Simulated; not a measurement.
Initial-state core-level shifts of neutral thorium when its valence configuration changes from [Rn] 6d2 7s2. Method: scalar-relativistic Kohn-Sham, PBE, spin-polarised, spherical densities, point nucleus; open shells are filled with parallel spins first (spin-orbit coupling, left out, can overturn this in heavy ions); computed with a radial shooting solver on a logarithmic mesh with Libxc functionals. Shifts are changes of the shell-averaged eigenvalues in eV (positive: less bound).

valence,1s,3d,5s,6s
6d3 7s1,+1.285,+1.329,+1.308,+1.296
6d2 7s1 7p1,-1.151,-1.152,-1.152,-1.136
6d4,+2.248,+2.337,+2.302,+2.292
6d1 7s1 7p2,-3.641,-3.698,-3.662,-3.572
5f1 6d1 7s1 7p1,+2.709,+3.234,+3.137,+1.387
5f1 6d1 7s1.5 7p0.5,+3.244,+3.768,+3.671,+1.917
5f1 6d2 7s1,+4.790,+5.330,+5.227,+3.562
7s2 7p2,-5.215,-5.332,-5.246,-5.065
6d1 7s2 7p1,-2.604,-2.657,-2.623,-2.559

Timing: 10 timed runs behind this took 0.33 to 0.39 s of wall time each (median 0.36 s), on one thread (processor not recorded).
